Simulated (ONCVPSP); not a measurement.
**Debugging a pseudopotential input (einsteinium, ONCVPSP 4.0.1)**

Command:

```bash
oncvpsp.x < Es.dat > Es.out
```

Input:

```
# ATOM AND REFERENCE CONFIGURATION
# atsym  z   nc   nv     iexc    psfile
  Es 99.00   13    5  -001012      upf
#
#   n    l    f
    1    0    2.00
    2    0    2.00
    2    1    6.00
    3    0    2.00
    3    1    6.00
    3    2   10.00
    4    0    2.00
    4    1    6.00
    4    2   10.00
    4    3   14.00
    5    0    2.00
    5    1    6.00
    5    2   10.00
    5    3   11.00
    6    0    2.00
    6    1    6.00
    7    0    1.75
    7    1    0.25
#
# PSEUDOPOTENTIAL AND OPTIMIZATION
# lmax
    3
#
#   l,   rc,      ep,       ncon, nbas, qcut
    0    1.90    0.00    3    6    7.30
    1    3.05    0.00    4    9    4.80
    2    3.05    0.32    3    6    3.50
    3    1.40    0.00    4    5   12.30
#
# LOCAL POTENTIAL
# lloc, lpopt,  rc(5),   dvloc0
    3    5    1.40    0.00
#
# VANDERBILT-KLEINMAN-BYLANDER PROJECTORs
# l, nproj, debl
    0    2    2.50
    1    2    2.70
    2    2    0.50
    3    0    3.80
#
# MODEL CORE CHARGE
# icmod, fcfact, rcfact
    3    2.75    1.00
#
# LOG DERIVATIVE ANALYSIS
# epsh1, epsh2, depsh
   -4.00    5.00    0.02
#
# OUTPUT GRID
# rlmax, drl
    6.00    0.01
#
# TEST CONFIGURATIONS
# ncnf
    4
# nvcnf
#   n    l    f
    5
    5    3   11.00
    6    0    2.00
    6    1    6.00
    7    0    2.00
    7    1    0.00
#
    5
    5    3   11.00
    6    0    2.00
    6    1    6.00
    7    0    1.00
    7    1    0.00
#
    5
    5    3   11.00
    6    0    2.00
    6    1    6.00
    7    0    0.00
    7    1    0.00
#
    6
    5    3   10.00
    6    0    2.00
    6    1    6.00
    7    0    2.00
    7    1    0.00
    6    2    1.00
#
```

This is an input that runs to its end, with one change: nbas of l = 3 set to 5. The unchanged file is no sound one. Note: ghosts flagged at negative energy: s at -299.7 eV, p at -59.6 eV, d at -59.0 eV; no localised positive-energy state flagged. A true bound ghost makes a file unfit for plane-wave use.

Problem. How does the run end?

Solution. The program refuses the input: "test_data: must have ncon+2 <= nbas <= ncon+5, l= 3".

```
ONCVPSP  (Optimized Norm-Conservinng Vanderbilt PSeudopotential)
scalar-relativistic version 4.0.1

test_data: must have ncon+2 <= nbas <= ncon+5, l=   3
ERROR: test_data found   1 ERROR; stopping
```
